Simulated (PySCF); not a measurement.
Here is a job for PySCF.
```python
from pyscf import gto, scf, dft, solvent

mol = gto.Mole()
mol.atom = '''
    I    -1.80390000    0.94030000    0.00290000
    C     0.00030000   -0.22020000    0.00680000
    I     1.80060000    0.94460000   -0.06450000
    H     0.01850000   -0.80210000    0.92070000
    H    -0.01540000   -0.86260000   -0.86590000
'''
mol.basis = 'def2-svp'
mol.ecp = {'I': 'def2-svp'}
mol.spin = 2
mol.verbose = 4
mol.build()

mf = dft.UKS(mol)
mf.xc = 'pbe0'
mf = mf.PCM()
mf.with_solvent.method = 'SS(V)PE'
mf.with_solvent.eps = 19.264
mf.kernel()
```

What does this run give for the HOMO energy, Mulliken (on the basis functions themselves) charges in atom order, dipole moment, total energy?


The HOMO energy is -3.63 eV and the Mulliken (on the basis functions themselves) charges in atom order comes out as I1 0.05, C2 -0.37, I3 0.05, H4 0.13, H5 0.13. The dipole moment comes out as 1.46 D and the total energy is -634.5107 Eh.

These values belong to the triplet of diiodomethane (`mol.spin = 2`), which is an excited state: the molecule's ground state is a closed-shell singlet. The HOMO is the highest occupied spin-up level.
